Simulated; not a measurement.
Task: Spin polarisation of the 4p5 shell in the krypton ion Kr+. Start: [Ar] 3d10 4s2 4p(up 2.5, down 2.5); electrons of 4p are moved from spin down to spin up, other shells keep equal spins. Calculated with a radial shooting solver on a logarithmic mesh with Libxc functionals: scalar-relativistic Kohn-Sham, SCAN, spin-polarised, spherical densities, finite nucleus; meta-GGA in the generalised Kohn-Sham scheme; Fermi nuclear charge, rms radius of each element as measured or else 0.836 A^(1/3) + 0.57 fm. Estimate the energy gained and the exchange splitting at a moment of 1 Bohr magnetons.

Result: At moment 1 the spin-polarisation energy is -0.278 eV and the 4p exchange splitting 1.132 eV, that is 1.132 eV per Bohr magneton; E = -I m^2/4 would give I = 1.112 eV.

Cost: of two timed runs behind this, the shorter took 0.26 s of wall time and the longer 0.3 s, on one thread (processor not recorded).
